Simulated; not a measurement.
The numbers below are computed, except where a source is named.
Species: Bk26+. Configuration: [Xe] 4f14 5d3 (the NIST ground configuration). Code: a radial shooting solver on a logarithmic mesh with Libxc functionals. Model: Dirac Kohn-Sham, exchange-only PBE, spin-unpolarised, spherical densities, finite nucleus; open shells fill j = l - 1/2 first; Fermi nuclear charge, rms radius 5.82 fm (estimated from 0.836 A^(1/3) + 0.57 fm).

Spin-orbit splittings of the eigenvalues, e(l+1/2) - e(l-1/2), with zeta = 2 splitting/(2l+1) and mean radii in bohr:

| shell | occ. | splitting (eV) | zeta (eV) | <r> j=l-1/2 | <r> j=l+1/2 |
|---|---|---|---|---|---|
| 2p | 6 | 4997 | 3331 | 0.04176 | 0.05270 |
| 3p | 6 | 1169 | 779.5 | 0.1270 | 0.1465 |
| 3d | 10 | 230.0 | 92.00 | 0.1259 | 0.1316 |
| 4p | 6 | 316.4 | 211.0 | 0.2895 | 0.3266 |
| 4d | 10 | 57.56 | 23.02 | 0.3204 | 0.3310 |
| 4f | 14 | 15.92 | 4.550 | 0.3132 | 0.3182 |
| 5p | 6 | 92.39 | 61.60 | 0.5891 | 0.6495 |
| 5d | 3 | 16.20 | 6.481 | 0.6809 | 0.6972 |

Cost: the run behind this took 0.15 s on one thread (processor not recorded).
